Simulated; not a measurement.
The numbers below are computed, except where a source is named.
All-electron atom: Nb4+ in [Kr] 4d1 (the NIST ground configuration). Code: a radial shooting solver on a logarithmic mesh with Libxc functionals. Model: Dirac Kohn-Sham, BLYP, spin-unpolarised, spherical densities, finite nucleus; open shells fill j = l - 1/2 first; Fermi nuclear charge, rms radius 4.324 fm.

X-ray form factor f0, the Fourier transform of the density (f0(0) = 37):

sin(theta)/lambda (1/angstrom)  f0 (electrons)
0.05                                    36.620
0.1                                     35.539
0.15                                    33.918
0.2                                     31.967
0.25                                    29.892
0.3                                     27.853
0.4                                     24.246
0.5                                     21.400
0.6                                     19.139
0.8                                     15.488
1                                       12.418
1.25                                     9.457
1.5                                      7.541
2                                        5.691

The calculation behind this took 0.12 s on one thread (processor not recorded).
